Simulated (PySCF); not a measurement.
A computed series [MF2]2+

Computed with PySCF 2.14.0, PBE0, def2-SVP on the ligands, density fitting, scalar-relativistic core potentials, no spin-orbit coupling, vacuum. Each member is relaxed from one template within its symmetry. Distances are means of the shortest metal–ligand contacts, charges and spins Mulliken's; removal energies are rigid, with the ligand's formal charge and no counterpoise, so too large; for an anion taken off a cation in vacuum most of it is the attraction of opposite charges, and multiply charged cations can part far more cheaply with an electron moved from ligand to metal. lcecp potentials hold a fixed number of 4f electrons in the core, out of states, spins and gaps.

```
metal      basis on the metal  point group  M–F (Å)  charge on M (e)  removal of one F (eV)  strongest infrared band, degenerate modes summed (cm⁻¹)  unstable modes (below −25 cm⁻¹)
   Ce  lcecp-2-SVP with ECP46          C2v    1.904             2.33                  25.88                                                      765                                0
   Pr  lcecp-2-SVP with ECP47          C2v    1.902             2.28                  26.05                                                      770                                0
   Nd  lcecp-2-SVP with ECP48          C2v    1.891             2.28                  26.22                                                      776                                0
   Dy  lcecp-2-SVP with ECP54          C2v    1.832             2.25                  27.03                                                      794                                0
```

Question: Order these by the M–F distance, lowest first.
A. Tb, lcecp-2-SVP with ECP53
B. Th, Stuttgart RSC 1997 with ECP60
C. Hf, def2-SVP with ECP60
D. Pb, def2-SVP with ECP60
E. Ce, def2-SVP with ECP28

Answer: C (1.798), A (1.840), E (1.866), D (1.938), B (1.955).

Question: What else do they give?

Answer: 
```
metal             basis on the metal  point group  M–F (Å)  charge on M (e)  removal of one F (eV)  strongest infrared band, degenerate modes summed (cm⁻¹)  unstable modes (below −25 cm⁻¹)
   Ce            def2-SVP with ECP28          D∞h    1.866             1.97                  26.46                                                      755                                0
   Tb         lcecp-2-SVP with ECP53          C2v    1.840             2.26                  26.92                                                      794                                0
   Hf            def2-SVP with ECP60          C2v    1.798             2.15                  27.58                                                      824                                0
   Pb            def2-SVP with ECP60          D∞h    1.938             2.09                  29.39                                                      132                                0
   Th  Stuttgart RSC 1997 with ECP60          C2v    1.955             2.46                  25.13                                                      715                                0
```

From Ce to Dy the M–F distance shrinks by 0.07 Å, the lanthanide contraction, and the energy to remove one F rises by 1.15 eV.

One start shape was tried for each, so a minimum needn't be the lowest isomer. Oxidation states forced by the potential, rare, strongly oxidising or of another configuration in reality: [PrF2]2+, [NdF2]2+, [TbF2]2+, [DyF2]2+.

Cost: 36 timed runs behind this (inputs of 3 atoms) took 0.2 to 48 s of wall time each (median 5.2 s), on 2 threads of Arm Neoverse V2 or Intel Xeon Platinum 8488C (Sapphire Rapids). The hosts were shared, so the times are rough.
